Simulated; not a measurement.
Effect of the nuclear size on neutral radon, [Rn]. Calculated with a radial shooting solver on a logarithmic mesh with Libxc functionals: Dirac Kohn-Sham, exchange-only LDA, spin-unpolarised, spherical densities, finite nucleus; Fermi nuclear charge, rms radius 5.6915 fm. The rms radius is varied about that value; shifts are against it.

[
 {"rms radius (fm)": "5.0484", "total energy shift (eV)": "-42.8", "density at nucleus (e/bohr^3)": "3.967e+06", "1s1/2 shift (meV)": "-16900", "2s1/2 shift (meV)": "-2670", "5p1/2 shift (meV)": "-0.229", "6s1/2 shift (meV)": "-5.52", "6p1/2 shift (meV)": "0.110", "6p3/2 shift (meV)": "0.346", "7s1/2 (empty) shift (meV)": "-0.295"},
 {"rms radius (fm)": "5.1906", "total energy shift (eV)": "-33.6", "density at nucleus (e/bohr^3)": "3.915e+06", "1s1/2 shift (meV)": "-13200", "2s1/2 shift (meV)": "-2090", "5p1/2 shift (meV)": "-0.181", "6s1/2 shift (meV)": "-4.33", "6p1/2 shift (meV)": "0.086", "6p3/2 shift (meV)": "0.272", "7s1/2 (empty) shift (meV)": "-0.231"},
 {"rms radius (fm)": "5.6915", "total energy shift (eV)": "0", "density at nucleus (e/bohr^3)": "3.744e+06", "1s1/2 shift (meV)": "0.000", "2s1/2 shift (meV)": "0.000", "5p1/2 shift (meV)": "0.000", "6s1/2 shift (meV)": "0.000", "6p1/2 shift (meV)": "0.000", "6p3/2 shift (meV)": "0.000", "7s1/2 (empty) shift (meV)": "0.000"},
 {"rms radius (fm)": "6.1127", "total energy shift (eV)": "29.4", "density at nucleus (e/bohr^3)": "3.617e+06", "1s1/2 shift (meV)": "11600", "2s1/2 shift (meV)": "1840", "5p1/2 shift (meV)": "0.163", "6s1/2 shift (meV)": "3.80", "6p1/2 shift (meV)": "-0.075", "6p3/2 shift (meV)": "-0.238", "7s1/2 (empty) shift (meV)": "0.203"},
 {"rms radius (fm)": "7.0802", "total energy shift (eV)": "101", "density at nucleus (e/bohr^3)": "3.367e+06", "1s1/2 shift (meV)": "39800", "2s1/2 shift (meV)": "6300", "5p1/2 shift (meV)": "0.579", "6s1/2 shift (meV)": "13.0", "6p1/2 shift (meV)": "-0.255", "6p3/2 shift (meV)": "-0.819", "7s1/2 (empty) shift (meV)": "0.695"}
]

Slopes of the eigenvalues against <r^2> in GHz/fm^2, as finite differences over the two radii next to the reference (eigenvalue slopes, not the field-shift constants of lines): 1s1/2 576000, 2s1/2 91100, 5p1/2 7.99, 6s1/2 189, 6p1/2 -3.73, 6p3/2 -11.8, 7s1/2 (empty) 10.1.

Time and hardware: 5 timed runs behind this took 0.24 to 0.26 s of wall time each (median 0.26 s), on one thread (processor not recorded).
